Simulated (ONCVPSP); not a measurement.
## americium, ONCV: configuration errors across variants

ONCVPSP 4.0.1 input, shortened (lines: element, Z, core and valence counts, functional; n l f; lmax; l rc ep ncon nbas qcut; lloc lpopt rc5 dvloc0; l nproj debl; icmod fcfact rcfact), LDA (Perdew-Zunger), scalar-relativistic:

```
  Am 95.00   13    5        3      upf
    1    0    2.00
    2    0    2.00
    2    1    6.00
    3    0    2.00
    3    1    6.00
    3    2   10.00
    4    0    2.00
    4    1    6.00
    4    2   10.00
    4    3   14.00
    5    0    2.00
    5    1    6.00
    5    2   10.00
    5    3    7.00
    6    0    2.00
    6    1    6.00
    7    0    1.75
    7    1    0.25
    3
    0    2.00    0.00    5   10    5.20
    1    2.85    0.00    3    7    5.40
    2    2.55    0.17    4    9    3.70
    3    1.65    0.00    4    9    9.50
    4    5    1.30    2.00
    0    3    3.90
    1    2    1.10
    2    2    2.30
    3    2    0.40
    3    5.25    1.75
```

In the d channel the program set the typed energies aside and used 0.050, 2.350 Ha.

All-electron excitation energies from the reference (eV): (1) 5f7 6s2 6p6 7s2 7p0 -0.773; (2) 5f7 6s2 6p6 7s1 7p0 5.874; (3) 5f7 6s2 6p6 7s0 7p0 18.013.

1 further variants failed, have other tests or too few solved ones, and are left out.

Errors AE − PS in meV (a dash: test not solved or not reliable):

| change | (1) | (2) | (3) | bound ghosts | GHOST(+) flags above zero |
| --- | --- | --- | --- | --- | --- |
| base | +0.5 | -4.7 | -17 | none | s, p |
| core correction Teter function, fcfact 5.3, rcfact 1.75 | +0.5 | -4.7 | -17 | none | s, p |
| local potential polynomial inside 1.45 bohr (lpopt 1, dvloc0 0 Ha) | +0.5 | -4.7 | -17 | none | s |
| core correction none | +0.5 | -4.2 | -12 | none | s, p |

Q: Give the same row for: s: qcut 3.9; p: qcut 4.1; d: qcut 2.8; f: qcut 7.2.

A: +0.5, -4.5, -16; bound ghosts: none; GHOST(+) flags above zero: s, p.

Run times: 4 timed runs behind this needed 6.3 to 6.6 s of wall time each, on one thread (processor not recorded).
